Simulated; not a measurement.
Correlation energies from several functionals, in hartree. Species: B3+ [He]; Eu [Xe] 4f7 6s2; O+ [He] 2s2 2p3; Ge4+ [Ar] 3d10; Tc36+ [He] 2s2 2p3. All-electron calculation, non-relativistic Kohn-Sham, exchange-only LDA, spin-polarised, spherical densities, point nucleus. Program: a radial shooting solver on a logarithmic mesh with Libxc functionals. Every spin shell is full or empty, so the densities are truly spherical. Functionals are evaluated on that one density, not self-consistently.

| functional | B3+ | Eu | O+ | Ge4+ | Tc36+ |
|---|---|---|---|---|---|
| PW92 | -0.16211 | -6.1702 | -0.45793 | -2.6702 | -0.81059 |
| PZ | -0.16141 | -6.1635 | -0.45091 | -2.6664 | -0.79658 |
| Chachiyo | -0.15896 | -6.0868 | -0.44294 | -2.6325 | -0.78830 |
| LYP | -0.049864 | -3.2441 | -0.20674 | -1.4038 | -0.28592 |
| P86 | -0.052535 | -3.9819 | -0.20466 | -1.5943 | -0.45781 |
| TPSS | -0.047371 | -3.5206 | -0.19205 | -1.4096 | -0.23278 |
| SCAN | -0.042284 | -3.5675 | -0.18885 | -1.4005 | -0.23725 |
| Tao-Mo | -0.032186 | -3.4217 | -0.16035 | -1.3443 | -0.20083 |

Cost: 5 timed runs behind this needed 0.09 to 0.36 s of wall time each (median 0.13 s), on one thread (processor not recorded).
